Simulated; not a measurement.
Reactions of BH$_{9}$OSi$_{3}$ (`B[SiH]([SiH3])O[SiH3]`).

Isolated molecules relaxed with PBE0-D4/def2-TZVP; ΔE leaves out vibrations. CBS: MP2 limit from def2 TZ/QZ plus the TZ coupled-cluster correction, frozen cores. This one scheme is used for every species. Double bonds are as drawn, so ΔE can hold a change between cis and trans. No spin–orbit coupling; open shells (•) take unrestricted orbitals. For Ga outer-core shells are correlated without core-valence functions, which leaves a few kJ/mol of doubt a bond. Scalar relativity is left out up to krypton. Each species was taken in one conformer, which may not be the lowest.

(1) Order these by ΔE at CCSD(T)/CBS, lowest first. (An estimate is asked.)
A. `B[SiH]([SiH3])O[SiH3]` + `FCS` → `FCS[SiH3]` + `B[SiH](O)[SiH3]`
B. `B[SiH]([SiH3])O[SiH3]` + H₂ → `[SiH3]O[SiH2][SiH3]` + BH₃
C. `B[SiH]([SiH3])O[SiH3]` + `[NH2][GaH2]` → `B[NH][GaH2]` + `[SiH3]O[SiH2][SiH3]`
D. `B[SiH]([SiH3])O[SiH3]` → `[BH2]`• + `[SiH3]O[SiH][SiH3]`•
E. `B[SiH]([SiH3])O[SiH3]` + CH₄ → `BC` + `[SiH3]O[SiH2][SiH3]`
F. `B[SiH]([SiH3])O[SiH3]` + `OC[SiH2]O` → `OC[SiH2]O[SiH3]` + `B[SiH](O)[SiH3]`
G. `B[SiH]([SiH3])O[SiH3]` + CH₄ → `B[SiH](C)[SiH3]` + `O[SiH3]`
H. `B[SiH]([SiH3])O[SiH3]` + `C/C=C/N` → `C/C([SiH3])=C\N` + `B[SiH](O)[SiH3]`

Largest T1 diagnostic: 0.015, for `[SiH3]O[SiH][SiH3]`•.

Results:

(1) C (-1.56 eV), B (-0.33 eV), E (-0.16 eV), F (-0.05 eV), A (+0.54 eV), H (+0.96 eV), G (+1.09 eV), D (+3.86 eV).

Wall-clock times of runs on species here (2 to 14 atoms): PBE0-D4/def2-TZVP relaxation (19 runs), 0.15 s to 3.1 min each; PBE0-D4/def2-TZVP vibrational analysis (16 runs), 0.15 s to 2.7 min each. They ran on 2 to 4 threads of various AMD EPYC, Arm Neoverse and Intel Xeon processors (where recorded). Some hosts were shared, and the program was a development build.
